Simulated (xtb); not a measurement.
H$_{3}$Cl$_{3}$GaN, triplet, at the geometry of the source list (GFN-xTB shapes and energies of metal compounds can be far from the true ones) (a higher spin typed on purpose: for a closed-shell molecule this is an excited state); xtb 6.7.1 with GFN0-xTB.

Here is a job for xtb.
```
$ xtb mol.xyz --gfn 0 --uhf 2 --json

# file mol.xyz
8

Ga    -0.05630000     0.79050000     0.85770000
Cl     1.99400000     1.23270000     0.96550000
Cl    -0.88350000    -0.45510000     2.33240000
Cl    -1.31960000     2.16210000    -0.10850000
N      0.05360000    -0.75350000    -0.81750000
H     -0.63240000    -0.54040000    -1.53910000
H     -0.13650000    -1.68460000    -0.45200000
H      0.98070000    -0.75170000    -1.23850000
```

The log (banner, timings and long lists left out):

```
   ID    Z sym.   atoms
    1   31 Ga     1
    2   17 Cl     2-4
    3    7 N      5
    4    1 H      6-8

           -------------------------------------------------
          |                Calculation Setup                |
           -------------------------------------------------

           -------------------------------------------------
          |                 G F N 0 - x T B                 |
           -------------------------------------------------

          ...................................................
          :                      SETUP                      :
          :.................................................:
          :  # basis functions                  50          :
          :  # atomic orbitals                  46          :
          :  # shells                           20          :
          :  # electrons                        32          :
          :  electronic temp.          300.0000000     K    :
          :  accuracy                    1.0000000          :
          :  -> integral cutoff          0.2500000E+02      :
          :  -> integral neglect         0.1000000E-07      :
          ...................................................

         :::::::::::::::::::::::::::::::::::::::::::::::::::::
         ::                     SUMMARY                     ::
         :::::::::::::::::::::::::::::::::::::::::::::::::::::
         :: total energy             -18.547342035426 Eh    ::
         :: gradient norm              0.036650538120 Eh/a0 ::
         :: HOMO-LUMO gap              0.890762728036 eV    ::
         ::.................................................::
         :: H0 energy                -18.464844965986 Eh    ::
         :: repulsion energy           0.068808190625 Eh    ::
         :: electrostat energy        -0.148484625899 Eh    ::
         :: -> Gsolv                   0.000000000000 Eh    ::
         ::    -> Gsasa                0.000000000000 Eh    ::
         ::    -> Gshift               0.000000000000 Eh    ::
         :: dispersion energy         -0.002820634166 Eh    ::
         :: short-range corr.          0.000000000000 Eh    ::
         :: add. restraining           0.000000000000 Eh    ::
         :: total charge              -0.000000000000 e     ::
         :::::::::::::::::::::::::::::::::::::::::::::::::::::

           -------------------------------------------------
          |                Property Printout                |
           -------------------------------------------------

    * Orbital Energies and Occupations

         #    Occupation            Energy/Eh            Energy/eV
      -------------------------------------------------------------
         1        2.0000           -0.9787252             -26.6325
       ...           ...                  ...                  ...
         5        2.0000           -0.5623868             -15.3033
         6        2.0000           -0.5623856             -15.3033
         7        2.0000           -0.5030156             -13.6878
         8        2.0000           -0.4714359             -12.8284
         9        2.0000           -0.4650347             -12.6542
        10        2.0000           -0.4650341             -12.6542
        11        1.9989           -0.4540253             -12.3547
        12        1.9987           -0.4538227             -12.3491
        13        1.9987           -0.4538220             -12.3491
        14        1.7331           -0.4484970             -12.2042
        15        1.7328           -0.4484957             -12.2042
        16        1.5379           -0.4476816             -12.1820
        17        1.0000           -0.2082501              -5.6668 (HOMO)
        18                         -0.1755152              -4.7760 (LUMO)
        19                         -0.1094784              -2.9791
        20                         -0.1094729              -2.9789
        21                         -0.0807671              -2.1978
        22                         -0.0719807              -1.9587
        23                         -0.0719787              -1.9586
        24                         -0.0641992              -1.7470
        25                         -0.0641991              -1.7469
        26                         -0.0636946              -1.7332
        27                         -0.0635941              -1.7305
        28                         -0.0635940              -1.7305
       ...                                ...                  ...
        46                          1.5950355              43.4031
      -------------------------------------------------------------
                  HL-Gap            0.0327349 Eh            0.8908 eV
             Fermi-level            0.0000000 Eh            0.0000 eV

     #   Z          covCN         q      C6AA      α(0)
     1  31 Ga       2.990     0.819   231.894    33.348
     2  17 Cl       0.793    -0.240   104.593    15.632
     3  17 Cl       0.793    -0.240   104.593    15.632
     4  17 Cl       0.793    -0.240   104.593    15.632
     5   7 N        3.192    -1.267    66.461    12.207
     6   1 H        0.860     0.389     0.500     1.107
     7   1 H        0.860     0.389     0.500     1.107
     8   1 H        0.860     0.389     0.500     1.107

 Mol. C6AA /au·bohr⁶  :       3097.648084
 Mol. C8AA /au·bohr⁸  :     160632.484159
 Mol. α(0) /au        :         95.773748

Wiberg/Mayer (AO) data.
largest (>0.10) Wiberg bond orders for each atom

 ---------------------------------------------------------------------------
     #   Z sym  total        # sym  WBO       # sym  WBO       # sym  WBO
 ---------------------------------------------------------------------------
     1  31 Ga   2.462 --     3 Cl   0.650     4 Cl   0.650     2 Cl   0.650
                             5 N    0.306
     2  17 Cl   0.769 --     1 Ga   0.650
     3  17 Cl   0.769 --     1 Ga   0.650
     4  17 Cl   0.769 --     1 Ga   0.650
     5   7 N    3.158 --     7 H    0.934     6 H    0.934     8 H    0.934
                             1 Ga   0.306
     6   1 H    1.251 --     5 N    0.934     7 H    0.111     8 H    0.111
     7   1 H    1.251 --     5 N    0.934     6 H    0.111     8 H    0.111
     8   1 H    1.251 --     5 N    0.934     6 H    0.111     7 H    0.111
 ---------------------------------------------------------------------------

Topologies differ in total number of bonds
Writing topology from bond orders to xtbtopo.mol

 dipole moment from electron density (au)
     X       Y       Z
  -0.0983   1.3880   1.5061  total (Debye):    5.212

           -------------------------------------------------
          | TOTAL ENERGY              -18.547342035426 Eh   |
          | GRADIENT NORM               0.036650538120 Eh/α |
          | HOMO-LUMO GAP               0.890762728036 eV   |
           -------------------------------------------------

normal termination of xtb
```
